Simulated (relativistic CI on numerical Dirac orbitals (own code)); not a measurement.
## Sensitivity of the levels of No XLV to α and to the nuclear radius

Computed by Dirac-Coulomb-Breit CI, separate exchange-only KLI orbitals for each configuration, derivatives by finite differences, unscaled Slater integrals, QED left out (own radial code, finite nucleus).

Configurations in the expansion (outside the closed core [Ar] 3d10 4s2): 4p6 4d10 4f12, 4p6 4d9 4f13, 4p6 4d10 4f11 5s, 4p6 4d8 4f14, 4p6 4d10 4f10 5s2, 4p6 4d10 4f11 5p, 4p5 4d10 4f13, 4p6 4d10 4f11 5d. Levels of other configurations are missing.

With x = (α/α₀)² − 1 an excitation energy changes as ω = ω₀ + qx; K = 2q/ω₀ is the relative enhancement. Terms are leading LS components, so labels can repeat. The field-shift factor is F = δν/δ⟨r²⟩ for the transition from the lowest level.

Lowest level 4p6 4d10 4f12 3H_6.

| Level | ω₀ (cm⁻¹) | q (cm⁻¹) | K | F (GHz/fm²) |
| --- | --- | --- | --- | --- |
| 4p6 4d10 4f12 3F_4 | 14470 | -1325 | -0.183 | 0.297 |
| 4p6 4d10 4f12 1D_2 | 70617 | 2962 | 0.0839 | 3.26 |
| 4p6 4d10 4f12 3P_0 | 161451 | 10870 | 0.135 | 8.61 |
| 4p6 4d10 4f12 3H_5 | 171264 | 163700 | 1.91 | 33.8 |
| 4p6 4d10 4f12 1G_4 | 189536 | 164600 | 1.74 | 34.7 |
| 4p6 4d10 4f12 3F_3 | 194657 | 165400 | 1.7 | 35 |
| 4p6 4d10 4f12 3P_2 | 244718 | 166800 | 1.36 | 37.3 |
| 4p6 4d10 4f12 1I_6 | 258356 | 157300 | 1.22 | 36.6 |
| 4p6 4d10 4f12 3P_1 | 278994 | 167200 | 1.2 | 38.7 |
| 4p6 4d10 4f12 3H_4 | 358303 | 329300 | 1.84 | 68.7 |
| 4p6 4d10 4f12 1D_2 | 407773 | 326300 | 1.6 | 70.1 |
| 4p6 4d10 4f12 1S_0 | 527230 | 322100 | 1.22 | 75 |
| 4p6 4d10 4f11 5s 5I°_8 | 2595191 | -2.864e+06 | -2.21 | 12400 |

At this charge energies of transitions that change n are usually good to better than 1 %, and those within a shell (Δn = 0) to a few per cent.
